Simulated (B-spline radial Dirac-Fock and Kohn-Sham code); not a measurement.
Photoemission from Sg at 6000 eV, detector at θ = 30°, φ = 0°

System: neutral seaborgium, [Rn] 5f14 6d4 7s2 (predicted ground configuration). Level of theory: Dirac-Hartree-Slater photoionisation with a Latter tail; cross sections with all multipoles, angular parameters from the dipole term and its interference with E2; an atomic code on a B-spline grid. Thresholds are orbital energies of the model. For linearly polarised light dσ/dΩ = σ/(4π) [1 + β P₂(cos θ) + (δ + γ cos²θ) sin θ cos φ], with θ from the polarisation vector and φ the angle between the beam and the projection of the electron momentum on the plane normal to the polarisation. The dipole factor is 1 + βP₂ and the non-dipole term is the rest of the bracket. Open shells are filled statistically over j.

| subshell | threshold (eV) | σ (kb) | β | γ | δ | dipole factor | non-dipole term | dσ/dΩ (kb/sr) |
| --- | --- | --- | --- | --- | --- | --- | --- | --- |
| 3d3/2 | 5644.8 | 94.6 | 0.37 | -0.27 | -0.088 | 1.231 | -0.144 | 8.18 |
| 3d5/2 | 5292.6 | 125 | 0.78 | -0.42 | -0.060 | 1.486 | -0.188 | 12.9 |
| 4s | 2413.6 | 4.40 | 1.41 | 0.99 | -0.005 | 1.879 | +0.369 | 0.786 |
| 4p1/2 | 2202.9 | 5.45 | 1.57 | 0.45 | -0.026 | 1.979 | +0.154 | 0.925 |
| 4p3/2 | 1664.2 | 15.9 | 1.50 | 0.02 | -0.001 | 1.937 | +0.005 | 2.45 |
| 4d3/2 | 1330.6 | 17.5 | 1.32 | 0.05 | 0.057 | 1.827 | +0.046 | 2.61 |
| 4d5/2 | 1238.3 | 23.2 | 1.38 | 0.18 | 0.046 | 1.863 | +0.091 | 3.61 |
| 4f5/2 | 797.8 | 9.20 | 1.07 | 0.85 | 0.195 | 1.668 | +0.416 | 1.53 |
| 4f7/2 | 771.0 | 11.1 | 1.03 | 0.90 | 0.197 | 1.644 | +0.436 | 1.84 |
| 5s | 590.8 | 1.45 | 1.48 | 0.68 | -0.009 | 1.924 | +0.252 | 0.251 |
| 5p1/2 | 499.1 | 1.71 | 1.68 | 0.19 | -0.027 | 2.052 | +0.058 | 0.287 |
| 5p3/2 | 351.3 | 4.40 | 1.59 | -0.03 | 0.002 | 1.996 | -0.011 | 0.695 |
| 5d3/2 | 216.3 | 3.97 | 1.41 | 0.16 | 0.058 | 1.884 | +0.088 | 0.623 |
| 5d5/2 | 194.6 | 5.17 | 1.42 | 0.30 | 0.046 | 1.888 | +0.134 | 0.831 |
| 5f5/2 | 39.44 | 1.42 | 1.08 | 0.90 | 0.185 | 1.675 | +0.431 | 0.238 |
| 5f7/2 | 35.47 | 1.68 | 1.03 | 0.95 | 0.187 | 1.646 | +0.451 | 0.280 |
| 6s | 96.06 | 0.330 | 1.49 | 0.62 | -0.010 | 1.934 | +0.226 | 0.0567 |
| 6p1/2 | 65.76 | 0.339 | 1.71 | 0.15 | -0.026 | 2.066 | +0.043 | 0.0569 |
| 6p3/2 | 39.22 | 0.732 | 1.61 | -0.04 | 0.002 | 2.008 | -0.012 | 0.116 |
| 6d3/2 | 7.11 | 0.126 | 1.43 | 0.18 | 0.058 | 1.893 | +0.095 | 0.0200 |
| 6d5/2 | 5.48 | 0.144 | 1.43 | 0.32 | 0.046 | 1.891 | +0.141 | 0.0232 |
| 7s | 8.62 | 0.0347 | 1.50 | 0.60 | -0.010 | 1.936 | +0.221 | 0.00595 |

Values without a named source are computed, but for edge energies of neutral atoms, which are taken from tables.
